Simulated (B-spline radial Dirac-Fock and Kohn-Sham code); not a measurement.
# Widths and yields of inner-shell holes in Bh³⁺

System: bohrium as Bh³⁺, configuration [Rn] 5f14 6d4 (predicted ground configuration).

Calculated with a radial atomic solver, using independent-particle rates on relativistic LDA orbitals of the hole state (multipoles up to L = 3, Coulomb Auger matrix elements, transition energies from Dirac-Fock).

Partial widths are in eV. Coster-Kronig decay leaves a hole in the same principal shell; its rates are the weakest part of the model, often 1.5 to 2.5 times too large and more for N holes. Holes without an open Auger channel, or with an unreliable SCF state, are not listed.

```
hole  radiative  Auger  Coster-Kronig  total  fluorescence yield  lifetime (fs)
   K        165   2.90              0    168               0.983        0.00393
  L1       5.52   2.48           12.4   20.5               0.270         0.0322
  L2       9.01   3.19           2.47   14.7               0.614         0.0449
  L3       7.22   5.51              0   12.7               0.567         0.0517
  M1      0.315   2.04           19.2   21.6              0.0146         0.0305
  M2      0.309   2.11           15.0   17.4              0.0178         0.0378
  M3      0.348   3.43           10.2   14.0              0.0249         0.0471
  M4      0.496   4.76          0.626   5.88              0.0843          0.112
  M5      0.447   5.17              0   5.62              0.0796          0.117
  N1     0.0255  0.778           13.6   14.4             0.00177         0.0456
  N2     0.0287  0.831           14.2   15.1             0.00190         0.0436
  N3     0.0179   1.00           9.93   11.0             0.00164         0.0601
  N4     0.0134   1.19           4.97   6.18             0.00217          0.107
  N5     0.0106   1.35           5.55   6.91                   ?              ?
  N6   0.000485   1.26              0   1.26            0.000384          0.521
  N7   0.000417   1.32              0   1.32            0.000317          0.499
```

**Question.** What are the fluorescence yield and the lifetime of the N5 hole?

**Answer.** The yield is the radiative width over the total, 0.00153, and the lifetime is ħ/Γ = 0.0952 fs.
